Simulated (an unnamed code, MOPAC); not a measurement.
System: CH2NO (charge 0, doublet). SMILES: [NH]C=O
Geometry: optimised at B3LYP-D3(BJ)/def2-TZVP (unnamed code).

AM1 beside other levels, property by property. Conventions: valence correlation only; non-relativistic; dispersion terms only where a functional's name holds one; no spin-orbit coupling; UHF or UKS for open shells; each state is the SCF solution reached for its charge and spin; 6-31G* and kin with 6d, 5d where marked. CBS marks a two-point X^-3 extrapolation of the correlation energy; Hartree-Fock from the larger set. The bracket is a focal-point correction in the basis named. First-principles rows: single points at B3LYP-D3(BJ) geometries (unnamed code), with unscaled harmonic terms from B3LYP/6-31G* at its own minima, enthalpies of formation by atomisation with measured atoms. Semi-empirical rows: MOPAC heats of formation at their own minima for 298 K; differences of heats of formation at the shared geometry for vertical values. Sets without +, aug- or the D of def2-TZVPD hold no diffuse functions, which anions need. A UHF reference is markedly spin-contaminated in at least one set, which strains HF and MP2.

Coupled cluster (unnamed code) is a level with limits of its own, used here on species with T1 under 0.025 (0.045 for open shells) and stable references: RI-MP2/CBS(aug-cc-pVTZ,aug-cc-pVQZ)+[CCSD(T)-MP2]/aug-cc-pVTZ.

| property | AM1 (MOPAC) | PM6 (MOPAC) | HF/6-31G* (unnamed code) | B3LYP/STO-3G (unnamed code) | to compare with |
|---|---|---|---|---|---|
| vertical electron affinity to the singlet (eV) | 1.03 | 1.81 | -0.42 | -3.35 | 1.94 coupled cluster |
| vertical ionisation energy to the triplet (eV) | 10.51 | 10.18 | 9.45 | 8.34 | 11.01 coupled cluster |
| enthalpy of formation at 298 K (kcal/mol) | 6.4 | 12.1 | 186.6 | 19.5 | 18.9 coupled cluster |

As the rows show:
- vertical electron affinity to the singlet: AM1 lies 0.91 eV below coupled cluster.
- vertical ionisation energy to the triplet: AM1 lies 0.50 eV below coupled cluster.
- enthalpy of formation at 298 K: AM1 lies 12.5 kcal/mol below coupled cluster.

The properties are those with a value to compare with, at most eight drawn at random. No case is left out for the size of its miss. Left out are saddle points of the reference geometry, anions that the best level run finds unbound, excited spin states, species near biochemistry, cases with under five habitual levels, runs that failed or whose electronic state is in doubt, and table entries that another table contradicts.
